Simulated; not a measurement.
Start from `FC/C=C/Br` and change one atom or group to get `C/C=C/CF`.

PBE0-D4/def2-TZVP geometries, multiplicity 1. Each molecule was computed in one conformer, which needn't be the lowest.

Scalar relativity is left out up to krypton. Spin–orbit coupling is left out; it splits and shifts lone-pair levels of the heavy atoms by tenths of an eV.

```
                                      property  `FC/C=C/Br`
            LUMO energy (PBE0/def2-TZVPP) / eV        -0.69
       HOMO–LUMO gap (ωB97M-V/def2-TZVPP) / eV        11.18
           LUMO energy (B3LYP/def2-TZVPP) / eV        -0.91
         HOMO–LUMO gap (B3LYP/def2-TZVPP) / eV         6.44
size of the dipole moment (PBE/def2-TZVPP) / D         1.51
zero-point energy (PBE0-D4/def2-TZVP) / kJ/mol        167.4
```

(1) What does the change do to each property? (An estimate is asked.)

Results:

(1) Computed: 
```csv
property,`C/C=C/CF`,shift
LUMO energy (PBE0/def2-TZVPP) / eV,0.49,1.18
HOMO–LUMO gap (ωB97M-V/def2-TZVPP) / eV,12.02,0.84
LUMO energy (B3LYP/def2-TZVPP) / eV,0.24,1.15
HOMO–LUMO gap (B3LYP/def2-TZVPP) / eV,7.22,0.78
size of the dipole moment (PBE/def2-TZVPP) / D,1.53,0.02
zero-point energy (PBE0-D4/def2-TZVP) / kJ/mol,265.8,98.4
```

With PBE0 the HOMO rises by 0.39 eV and the LUMO rises by 1.18 eV, so the gap widens by about 0.79 eV. PBE moves the HOMO by 0.39 eV and ωB97M-V by 0.31 eV. The zero-point energy changes by 98.4 kJ/mol with +9 modes. Dipoles are sizes alone; their direction can turn.

B3LYP here is the variant with VWN-RPA as its local correlation; programs differ in this.

Positive LUMOs are unbound, so they and the gaps depend on the basis.

Wall-clock times of runs on species here (9 to 12 atoms): PBE0-D4/def2-TZVPP single point (2 runs), 2.6 to 3.7 s each; B97M-V/def2-TZVPP single point (2 runs), 6.5 to 9 s each; wB97M-V/def2-TZVPP single point (2 runs), 8 to 12 s each; PBE0-D4/def2-TZVP relaxation (2 runs), 27 to 31 s each; PBE0-D4/def2-TZVP vibrational analysis (2 runs), 1.9 to 2.3 min each. They ran on 4 threads of AMD EPYC 7B13 (where recorded). Some hosts were shared, so the times are rough. The program was a development build.
